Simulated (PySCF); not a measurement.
**Finite-field polarisability of F⁻ (fluorine, charge -1)**

[Ne], closed-shell 1S. Calculation: PySCF 2.14, in x2c-TZVPPall with one added diffuse shell each of s, p, d type (6s4p3d1f, 40 functions); the spin-free X2C one-electron Hamiltonian (Gaussian nucleus). Frozen: 1s2. Energy changes in a uniform field (μhartree):

```json
{"axis": "x", "F (au)": "0.0051", "HF": "-101.193", "MP2": "-130.212", "CCSD": "-122.390", "CCSD(T)": "-128.925"}
{"axis": "x", "F (au)": "0.0102", "HF": "-405.082", "MP2": "-521.378", "CCSD": "-490.048", "CCSD(T)": "-516.255"}
```

Problem. Derive α along x at CCSD(T) from the two fields.

Solution. With ΔE = −αF²/2 − γF⁴/24, α = −(16 ΔE(F) − ΔE(2F))/(6F²) = 9.910 bohr³.

Problem. And the mean polarisability at each level?

Solution. HF 7.779, MP2 10.01, CCSD 9.408, CCSD(T) 9.910 bohr³.

The polarisability of an anion needs two sets of diffuse s and p functions; this basis lacks them, so these values show the method and not the converged property.
